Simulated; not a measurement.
Results of a calculation; reference values are marked as such.
All-electron atom: Th69+ in [Ar] 3d3.

Level of theory: Dirac Kohn-Sham, exchange-only PBE, spin-unpolarised, spherical densities, finite nucleus; open shells fill j = l - 1/2 first; Fermi nuclear charge, rms radius 5.7848 fm (a radial shooting solver on a logarithmic mesh with Libxc functionals).

Energy parts (eV):
part                   energy
total              -577993.78
kinetic             724231.43
electron-nucleus  -1359959.16
Hartree              64699.74
exchange             -6965.79

Orbitals (lengths in bohr, moments of r in powers of bohr; r(max) is where P^2 peaks; r(90%) holds 90 % of the orbital's charge):
orbital  occ.  eigenvalue (eV)    r(max)  r(90%)  <1/r>      <r>
1s1/2       2        -115105.0  0.008452  0.0261  117.8  0.01410
2s1/2       2        -25615.08   0.05007  0.0917  29.84  0.05813
2p1/2       2        -24938.80   0.03591  0.0795  29.77  0.04717
2p3/2       4        -21464.85   0.04450  0.0924  22.36  0.05693
3s1/2       2        -9821.505    0.1375   0.213  11.48   0.1451
3p1/2       2        -9549.697    0.1270   0.204  11.39   0.1356
3p3/2       4        -8655.413    0.1426   0.225  9.395   0.1509
3d3/2       3        -8275.172    0.1085   0.198  9.256   0.1289
3d5/2       0        -8081.694    0.1127   0.203  8.843   0.1335
4s1/2       0        -5092.079    0.2797   0.393  5.829   0.2776
4p1/2       0        -4973.208    0.2721   0.387  5.775   0.2703
4p3/2       0        -4633.791    0.2948   0.415  5.021   0.2910

The highest occupied level is 3d3/2 at -8275.2 eV. The density falls to 0.001 e/bohr^3 at r = 0.49 bohr.

The calculation behind this took 0.06 s on one thread (processor not recorded).
